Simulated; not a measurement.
Reactions of ClHMgO (`[OH][Mg][Cl]`).

Computed with an electronic-structure code on PBE0-D4/def2-TZVP structures; ΔE is electronic, products minus reactants. CCSD(T)/CBS is the MP2 limit (def2-TZVPP, def2-QZVPP) plus CCSD(T) − MP2 in def2-TZVPP, frozen cores. This one scheme is used for every species. Functionals use def2-TZVPP. Elements past krypton have def2 core potentials. For Br, Ga, Ge, In, Mg outer-core shells are correlated without core-valence functions, which leaves a few kJ/mol of doubt a bond. Scalar relativity is left out up to krypton. Each species was taken in one conformer, which may not be the lowest.

| reaction | MP2/CBS(def2) (kcal/mol) | PBE0-D4 (kcal/mol) | ωB97X-V (kcal/mol) |
| --- | --- | --- | --- |
| `[OH][Mg][Cl]` + CH₃OH → `C[O][Mg][OH]` + HCl | 19.6 | 21.5 | 21.0 |
| `[OH][Mg][Cl]` + `[F][Ge]([F])([F])[Br]` → `[OH][Mg][Br]` + `[F][Ge]([F])([F])[Cl]` | -0.2 | -0.5 | -0.6 |
| `[OH][Mg][Cl]` + `[SiH3][N]([SiH3])[In]([Cl])[Cl]` → `[SiH3][N]([SiH3])[Mg][Cl]` + `[OH][In]([Cl])[Cl]` | 9.1 | 5.7 | 6.7 |
| `[OH][Mg][Cl]` + `C[CH](C)[Ga]([OH])[OH]` → `C[CH](C)[Mg][OH]` + `[OH][Ga]([OH])[Cl]` | 28.7 | 26.4 | 27.2 |
| `[OH][Mg][Cl]` + CH₃OH → `C[O][Mg][Cl]` + H₂O | -0.4 | 0.1 | 0.6 |
| `[OH][Mg][Cl]` + `C[SiH](Br)Br` → `[Cl][Mg][Br]` + `C[SiH](O)Br` | -19.7 | -22.5 | -22.9 |
| `[OH][Mg][Cl]` + `[SiH3][GaH][Cl]` → `[OH][MgH]` + `[SiH3][Ga]([Cl])[Cl]` | 17.4 | 15.7 | 16.1 |

**Question.** Give the CCSD(T)/CBS values in the same order. (Estimate.)

**Answer.** Computed: 19.9, -0.3, 7.5, 28.0, -0.3, -21.3, 17.0 kcal/mol.

Largest T1 diagnostic: 0.014, for `[OH][In]([Cl])[Cl]`.

Wall times of runs on species here (2 to 15 atoms): PBE0-D4/def2-TZVPP single point (21 runs), 0.2 to 7 s each on 2 to 4 threads, plus one NVIDIA H100 GPU for 2 of the runs; PBE0-D4/def2-TZVP vibrational analysis (20 runs), 0.8 s to 4.1 min each on 2 to 4 threads, plus one NVIDIA H100 GPU for 2 of the runs. They ran on various AMD EPYC, Arm Neoverse and Intel Xeon processors (where recorded). Some hosts and some GPUs were shared, so the times are rough. The program was a development build.
